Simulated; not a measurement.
Species: Pt V. Configuration: [Kr] 4d10 4f14 5s1.5 5p6 5d6.5 (fractional occupations, a model configuration).

Method: Dirac Kohn-Sham, exchange-only PBE, spin-unpolarised, spherical densities, point nucleus; open shells fill j = l - 1/2 first; computed with a radial shooting solver on a logarithmic mesh with Libxc functionals.

Energy parts (hartree):
part                   energy
total             -18436.5178
kinetic            21107.0811
electron-nucleus  -46232.4595
Hartree             7039.6560
exchange            -350.7954

Orbitals (lengths in bohr, moments of r in powers of bohr):
orbital,occ.,eigenvalue (hartree),<r>,<r^4>,small-component weight
1s1/2,2,-2880.007,0.01714,4.516e-07,8.76e-02
2s1/2,2,-507.1260,0.07168,0.00006614,2.00e-02
2p1/2,2,-486.0630,0.05906,0.00003944,2.01e-02
2p3/2,4,-422.5097,0.06749,0.00006033,1.79e-02
3s1/2,2,-120.5635,0.1865,0.002413,6.66e-03
3p1/2,2,-111.1259,0.1768,0.002110,6.61e-03
3p3/2,4,-97.15499,0.1923,0.002888,5.98e-03
3d3/2,4,-81.47161,0.1676,0.001924,5.86e-03
3d5/2,6,-78.46060,0.1723,0.002115,5.69e-03
4s1/2,2,-27.39695,0.4149,0.05475,2.25e-03
4p1/2,2,-23.39575,0.4179,0.05875,2.15e-03
4p3/2,4,-20.06723,0.4517,0.07986,1.91e-03
4d3/2,4,-13.52207,0.4616,0.09681,1.71e-03
4d5/2,6,-12.90302,0.4728,0.1063,1.65e-03
4f5/2,6,-4.53870,0.5108,0.2083,1.27e-03
4f7/2,8,-4.41131,0.5180,0.2207,1.24e-03
5s1/2,1.5,-5.58776,0.9446,1.444,5.63e-04
5p1/2,2,-4.29479,1.018,2.028,4.84e-04
5p3/2,4,-3.72166,1.108,2.852,4.15e-04
5d3/2,4,-1.95134,1.408,8.419,2.57e-04
5d5/2,2.5,-1.88505,1.447,9.385,2.44e-04

The highest occupied level is 5d5/2 at -51.295 eV. The density falls to 0.001 e/bohr^3 at r = 3.16 bohr. Summed over all electrons, <r^2> = 33.97 bohr^2, which gives a Langevin (diamagnetic) susceptibility term of -26.9 x 10^-6 cm^3/mol.

The run behind this took 0.22 s of wall time on one thread of Arm Neoverse N1. The host was shared, so the time is rough.
